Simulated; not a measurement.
Results of a calculation; reference values are marked as such.
Fm IV, configuration [Rn] 5f11.

Level of theory: scalar-relativistic Kohn-Sham, PBE, spin-unpolarised, spherical densities, finite nucleus; Fermi nuclear charge, rms radius 5.89 fm (estimated from 0.836 A^(1/3) + 0.57 fm) (a radial shooting solver on a logarithmic mesh with Libxc functionals).

Energy parts (hartree):
total: -34691.0264
kinetic: 42385.2209
electron-nucleus: -89180.7514
Hartree: 12653.9215
exchange-correlation: -549.4173

Orbitals (lengths in bohr, moments of r in powers of bohr; <r^-3> diverges for s and p1/2; r(90%) holds 90 % of the orbital's charge):
orbital	occ.	eigenvalue (hartree)	r(90%)	<r^-3>
1s	2	-5240.091	0.0225	-
2s	2	-1013.510	0.0790	-
2p	6	-814.9901	0.0789	68330
3s	2	-263.3604	0.191	-
3p	6	-209.2813	0.204	17130
3d	10	-168.2305	0.193	1750
4s	2	-71.03003	0.399	-
4p	6	-53.42450	0.439	4707
4d	10	-37.78318	0.464	445.5
4f	14	-21.96554	0.467	102.8
5s	2	-17.15839	0.798	-
5p	6	-11.51077	0.912	1216
5d	10	-6.15236	1.08	96.84
5f	11	-1.28112	1.68	12.04
6s	2	-3.27980	1.76	-
6p	6	-1.95044	2.23	190.7
6d	0	-0.86462	3.43	7.740
7s	0	-0.90162	4.12	-

The highest occupied level is 5f at -34.861 eV. Summed over all electrons, <r^2> = 48.11 bohr^2, which gives a Langevin (diamagnetic) susceptibility term of -38.1 x 10^-6 cm^3/mol. The density falls to 0.001 e/bohr^3 at r = 3.30 bohr.

The calculation behind this needed 0.28 s of wall time on one thread of Intel Xeon Platinum 8259CL. The host was shared with other jobs.
